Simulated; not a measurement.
The numbers below are computed, except where a source is named.
All-electron atom: Pb in [Hg] 6p2. Level of theory: scalar-relativistic Kohn-Sham, LDA (Slater exchange, Perdew-Wang correlation), spin-polarised, spherical densities, finite nucleus; open shells are filled with parallel spins first (spin-orbit coupling, left out, can overturn this in heavy ions); Fermi nuclear charge, rms radius 5.5012 fm (a radial shooting solver on a logarithmic mesh with Libxc functionals).

Local quantities along the radius. ELF = 1/(1 + alpha^2) is the electron localisation function; alpha = (tau - tau_W)/tau_unif compares the Pauli kinetic energy density with that of the uniform gas (summed over spins); s = |grad rho|/(2 (3 pi^2)^(1/3) rho^(4/3)) is the reduced gradient; -r V(r) is the screened charge that the Kohn-Sham potential of spin up presents (atomic units); r v_xc is r times the local exchange-correlation potential of spin up (hartree bohr). tau is taken from the large components.

| r (bohr) | ELF | alpha | s | -r V(r) | r v_xc |
|---|---|---|---|---|---|
| 0.0007172 | 1.000 | 0.02088 | 1.086 | 81.62 | -0.07464 |
| 0.0009797 | 1.000 | 0.02237 | 0.9173 | 81.48 | -0.09650 |
| 0.001338 | 0.999 | 0.02476 | 0.7930 | 81.28 | -0.1241 |
| 0.001829 | 0.999 | 0.02858 | 0.7051 | 81.01 | -0.1583 |
| 0.002498 | 0.999 | 0.03483 | 0.6476 | 80.64 | -0.2001 |
| 0.003413 | 0.998 | 0.04550 | 0.6167 | 80.15 | -0.2494 |
| 0.004662 | 0.996 | 0.06504 | 0.6107 | 79.48 | -0.3052 |
| 0.00637 | 0.989 | 0.1042 | 0.6294 | 78.60 | -0.3645 |
| 0.008702 | 0.965 | 0.1917 | 0.6714 | 77.44 | -0.4219 |
| 0.01198 | 0.854 | 0.4138 | 0.7231 | 75.89 | -0.4718 |
| 0.01637 | 0.550 | 0.9043 | 0.7119 | 73.95 | -0.5113 |
| 0.02237 | 0.336 | 1.406 | 0.5197 | 71.49 | -0.5619 |
| 0.03056 | 0.465 | 1.074 | 0.3019 | 68.42 | -0.6584 |
| 0.04174 | 0.709 | 0.6407 | 0.3126 | 64.66 | -0.7860 |
| 0.05703 | 0.693 | 0.6648 | 0.4394 | 60.13 | -0.8775 |
| 0.07791 | 0.398 | 1.230 | 0.4378 | 54.83 | -0.9178 |
| 0.1064 | 0.455 | 1.094 | 0.2170 | 48.79 | -1.032 |
| 0.1454 | 0.711 | 0.6378 | 0.3122 | 42.14 | -1.189 |
| 0.2002 | 0.452 | 1.101 | 0.4905 | 34.95 | -1.182 |
| 0.2736 | 0.372 | 1.298 | 0.1820 | 27.81 | -1.240 |
| 0.3737 | 0.712 | 0.6364 | 0.2765 | 20.91 | -1.442 |
| 0.5106 | 0.539 | 0.9253 | 0.5404 | 15.03 | -1.372 |
| 0.6975 | 0.332 | 1.417 | 0.4460 | 10.39 | -1.234 |
| 0.9529 | 0.639 | 0.7509 | 0.4147 | 6.799 | -1.265 |
| 1.302 | 0.564 | 0.8797 | 0.6430 | 4.193 | -1.189 |
| 1.779 | 0.379 | 1.280 | 0.8171 | 2.548 | -1.046 |
| 2.43 | 0.440 | 1.128 | 0.9470 | 1.611 | -0.9514 |
| 3.346 | 0.571 | 0.8662 | 1.273 | 1.070 | -0.8465 |
| 4.571 | 0.457 | 1.091 | 2.058 | 0.7352 | -0.6813 |
| 6.245 | 0.157 | 2.317 | 4.172 | 0.4727 | -0.4650 |
| 8.532 | 0.013 | 8.633 | 11.09 | 0.2511 | -0.2506 |
| 11.66 | 0.000 | 65.46 | 41.11 | 0.09766 | -0.09765 |

On this mesh the ELF has minima near r = 0.022, 0.091, 0.23, 0.70, 1.8 bohr, which separate the shells, and maxima near 0.049 (0.74), 0.15 (0.71), 0.37 (0.71), 1.1 (0.65), 3.3 (0.57).

The calculation behind this took 0.27 s (wall time) on one thread (processor not recorded).
